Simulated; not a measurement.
Species: C$_{4}$H$_{3}$N$_{2}$, net charge 0, doublet state. It need not be the lowest isomer of its formula. SMILES: n1c[c]cnc1
Geometry: optimised at B3LYP-D3(BJ)/def2-TZVP.

Atomisation energy built up term by term with the program (kcal/mol; UHF references for open shells; valence terms freeze the core; atomic spin-orbit terms are left out). Basis-set limits of correlation are two-point, X^-3; Hartree-Fock from the larger set.

The UHF reference is spin-contaminated (<S^2> 0.61 over the pure value in the largest basis). The T1 diagnostic of CCSD in the largest basis is 0.049, which is high, so the coupled-cluster rows are less sure than usual.

| term | basis | kcal/mol |
|---|---|---|
| Hartree-Fock | cc-pVQZ | [?] |
| CCSD correlation | CBS(cc-pVTZ,cc-pVQZ) | [?] |
| (T) | CBS(cc-pVTZ,cc-pVQZ) | 29.21 |
| core correlation | cc-pwCVTZ | 5.39 |
| scalar relativity (X2C) | cc-pVTZ-DK against cc-pVTZ | -1.01 |
| sum: De |  | [?] |

Q: Some entries are withheld; supply them.

A: 
- Hartree-Fock, kcal/mol: 670.75
- CCSD correlation, kcal/mol: 283.15
- sum: De, kcal/mol: 987.5
